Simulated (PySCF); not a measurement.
A PySCF script (with the pyscf-properties extension) for the NMR shieldings of `C#C[C@@H]1[C@@H]2C[C@@]1(Cl)[C@@H]2C#N`, C$_{8}$H$_{6}$ClN, on a GFN2-xTB geometry:

```python
import basis_set_exchange as bse
import numpy as np
from pyscf import gto, dft
from pyscf.prop import nmr

atoms = """
C     3.023715    0.318223   -0.737542
C     1.846555    0.442844   -0.556700
C     0.432450    0.594628   -0.348216
C    -0.167362    0.214704    1.032067
C     0.106582   -1.260162    0.688370
C    -0.489002   -0.629878   -0.578456
Cl   -0.814941   -1.427278   -2.097609
C    -1.539526    0.057828    0.329232
C    -2.203547    1.233038   -0.149957
N    -2.743346    2.171418   -0.519497
H     4.055090    0.221870   -0.902215
H     0.080684    1.534089   -0.779292
H     0.012816    0.715185    1.974257
H     1.148396   -1.560522    0.628843
H    -0.498697   -2.008653    1.193549
H    -2.257467   -0.608390    0.811756
"""
names = dict.fromkeys(["C", "Cl", "N", "H"], "pcSseg-1")
basis = {el: gto.basis.parse(bse.get_basis(n, elements=[el], fmt="nwchem")) for el, n in names.items()}
mol = gto.M(atom=atoms, basis=basis, charge=0, verbose=0)
mf = dft.RKS(mol, xc="PBE0")
mf.grids.level = 2
mf.grids.alignment = dft.numint.BLKSIZE   # the property module wants whole blocks of grid points
mf.conv_tol = 1e-9
mf.kernel()

calc = nmr.RKS(mf)   # GIAO
C = mf.mo_coeff
Co = C[:, mf.mo_occ > 0]
resp = mf.gen_response(singlet=True, hermi=2)
def vind(x):   # induced exchange potential for any number of trial vectors
    d = np.einsum("pi,xij,qj->xpq", C, 2 * x.reshape(-1, C.shape[1], Co.shape[1]), Co, optimize=True)
    return np.einsum("xpq,pi,qj->xij", resp(d - d.transpose(0, 2, 1)), C, Co, optimize=True).ravel()
mo1, _ = nmr.rhf.solve_mo1(calc, with_cphf=vind)
sigma = calc.kernel(mo1)
for i, s in enumerate(sigma):   # ppm
    print("%2d %-2s %9.2f" % (i, mol.atom_pure_symbol(i), np.trace(s) / 3))
```

Q: Give the expected output.

A: 
```
 0 C     106.28
 1 C     102.05
 2 C     131.01
 3 C     151.21
 4 C     132.68
 5 C     124.09
 6 Cl    759.04
 7 C     136.11
 8 C      64.98
 9 N     -40.29
10 H      30.00
11 H      27.94
12 H      28.92
13 H      28.75
14 H      29.91
15 H      29.19
```

These numbers come from an equivalent density-fitted implementation of the same equations, which agrees with the script to about 0.01 ppm for H and up to a few tenths of a ppm for heavy atoms, so last digits may differ.

Size and cost of the density-fitted run: 207 basis functions, 56 s wall time on 1 thread of an Intel Xeon, shared host; peak memory 0.93 GiB.
